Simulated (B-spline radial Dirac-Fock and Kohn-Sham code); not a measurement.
## Mt: M4-N45N45 lines in intermediate coupling

System: atomic meitnerium in the configuration 1s2 2s2 2p6 3s2 3p6 3d10 4s2 4p6 4d10 4f14 5s2 5p6 5d10 5f14 6s2 6p6 6d7 7s1 7p1 (an excited configuration).

The run's input, task.json:

```json
{"items": [{
  "Z": 109,
  "q": 0,
  "cfg": [[1, 0, 2], [2, 0, 2], [2, 1, 6], [3, 0, 2], [3, 1, 6], [3, 2, 10], [4, 0, 2], [4, 1, 6], [4, 2, 10], [4, 3, 14], [5, 0, 2], [5, 1, 6], [5, 2, 10], [5, 3, 14], [6, 0, 2], [6, 1, 6], [6, 2, 7], [7, 0, 1], [7, 1, 1]],
  "A": 277,
  "rrms": 6.0196,
  "do": ["binding", "quiet", "double"]
}]}
```

Launch: `python xray_run.py task.json out`

Level of theory: multi-electron Dirac-Fock with separately optimised hole states, Breit and Lamb-shift corrections added in first order; a radial B-spline solver. The two-hole levels come from diagonalising the Coulomb interaction among the jj configurations; intensities are independent-particle Coulomb rates. Kinetic energies are from the vacuum level. The model has no electron correlation. Open outer shells are spectators and are not coupled to the holes.

| kinetic energy (eV) | J | leading jj holes (weight) | leading LS term (weight) | intensity (%) |
| --- | --- | --- | --- | --- |
| 3064.2 | 0 | N4N4 (1.00) | ³P0 (0.55) | 8.5 |
| 3079.2 | 2 | N4N4 (1.00) | ³F2 (0.64) | 26.0 |
| 3178.2 | 4 | N4N5 (1.00) | ¹G4 (0.83) | 28.5 |
| 3179.1 | 1 | N4N5 (1.00) | ³P1 (1.00) | 8.9 |
| 3181.6 | 2 | N4N5 (1.00) | ³P2 (0.51) | 13.3 |
| 3187.7 | 3 | N4N5 (1.00) | ³F3 (1.00) | 14.2 |
| 3272.9 | 0 | N5N5 (1.00) | ¹S0 (0.55) | 0.1 |
| 3285.8 | 2 | N5N5 (1.00) | ¹D2 (0.48) | 0.4 |
| 3291.1 | 4 | N5N5 (1.00) | ³F4 (0.83) | 0.2 |

The strongest line, by its leading LS label ¹G4, lies at 3178.2 eV. The mean weight of the leading component is 1.00 in jj and 0.71 in LS coupling, so jj labels describe these levels better.

Values without a named source are computed, but for edge energies of neutral atoms, which are taken from tables.
